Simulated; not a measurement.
Program: an electronic-structure code.

input.yaml

```yaml
crystal:
  periodic: [false, false, false]
  atoms:
    - { symbol: In, position_ang: [0.073443, -0.28164, 0.113323] }
    - { symbol: O, position_ang: [-0.095028, -0.045983, 2.08127] }
    - { symbol: H, position_ang: [-1.015866, -0.033481, 2.366214] }
    - { symbol: O, position_ang: [1.885576, -0.321293, -0.690634] }
    - { symbol: H, position_ang: [1.824886, -0.425521, -1.647881] }
    - { symbol: O, position_ang: [-1.469582, -0.490838, -1.140063] }
    - { symbol: H, position_ang: [0.223443, -0.18164, 0.113323] }
basis:
  gaussian: { orbitals: def2-SVP }
hamiltonian:
  xc: pbe0
md:
  timestep: 1.0
  n_steps: 25
  ensemble: nvt_langevin
  temperature: 700.0
  initial_velocities: maxwell_boltzmann
  seed: 884724
  friction: 0.01
```

Launched with:

```bash
$ dft run input.yaml --threads 1 --pin off --max-ram 2048MiB --backend cpu --events-out ev --progress --plain --runs-dir out
```

Q: What happens when this is run, and what is wrong with the input?

A: The last atom was typed 0.18 Å from the first. The program accepted the input, but its numbers aren't properties of this system. The calculation hadn't finished when its time ran out.

```
md step     0: t =     0.00 fs  T =   600.0 K  F+E_penalty+E_count = -10242.68834139 eV  E_kin = 0.542892 eV  (32 SCF iters)
md step     1: t =     1.00 fs  T = 113438666.6 K  F+E_penalty+E_count = -11343.15431318 eV  E_kin = 102641.573490 eV  (90 SCF iters)
md step     2: t =     2.00 fs  T = 111200162.0 K  F+E_penalty+E_count = -11339.74905387 eV  E_kin = 100616.129780 eV  (84 SCF iters)
md step     3: t =     3.00 fs  T = 109016100.5 K  F+E_penalty+E_count = -11336.06097123 eV  E_kin = 98639.947202 eV  (116 SCF iters)
md step     4: t =     4.00 fs  T = 106871035.4 K  F+E_penalty+E_count = -11335.58960386 eV  E_kin = 96699.049483 eV  (137 SCF iters)
md step     5: t =     5.00 fs  T = 104772748.8 K  F+E_penalty+E_count = -11337.17207932 eV  E_kin = 94800.477770 eV  (108 SCF iters)
md step     6: t =     6.00 fs  T = 102681440.6 K  F+E_penalty+E_count = -11337.68621816 eV  E_kin = 92908.220350 eV  (501 SCF iters)
md step     7: t =     7.00 fs  T = 100635891.4 K  F+E_penalty+E_count = -11336.94186067 eV  E_kin = 91057.366494 eV  (118 SCF iters)
md step     8: t =     8.00 fs  T = 98622466.8 K  F+E_penalty+E_count = -11336.05262941 eV  E_kin = 89235.579667 eV  (133 SCF iters)
md step     9: t =     9.00 fs  T = 96698971.5 K  F+E_penalty+E_count = -11335.32580148 eV  E_kin = 87495.162647 eV  (133 SCF iters)
md step    10: t =    10.00 fs  T = 94748141.6 K  F+E_penalty+E_count = -11334.62204046 eV  E_kin = 85730.012800 eV  (143 SCF iters)
md step    11: t =    11.00 fs  T = 92876641.4 K  F+E_penalty+E_count = -11334.02867962 eV  E_kin = 84036.641973 eV  (145 SCF iters)
md step    12: t =    12.00 fs  T = 91022885.9 K  F+E_penalty+E_count = -11333.55653862 eV  E_kin = 82359.326920 eV  (124 SCF iters)
md step    13: t =    13.00 fs  T = 89209213.8 K  F+E_penalty+E_count = -11333.18281555 eV  E_kin = 80718.280203 eV  (116 SCF iters)
md step    14: t =    14.00 fs  T = 87447099.3 K  F+E_penalty+E_count = -11332.89011185 eV  E_kin = 79123.883763 eV  (133 SCF iters)
Error: SIGTERM received: run cancelled behind 425 evaluations of the mean field
```

Time and hardware: the PBE0/def2-SVP dynamics run behind this (7 atoms in its input) was stopped at its time limit after 90 s of wall time on one thread of Arm Neoverse V2, with a peak memory of 0.21 GiB. The host was shared, so the time is rough. The program was a development build.
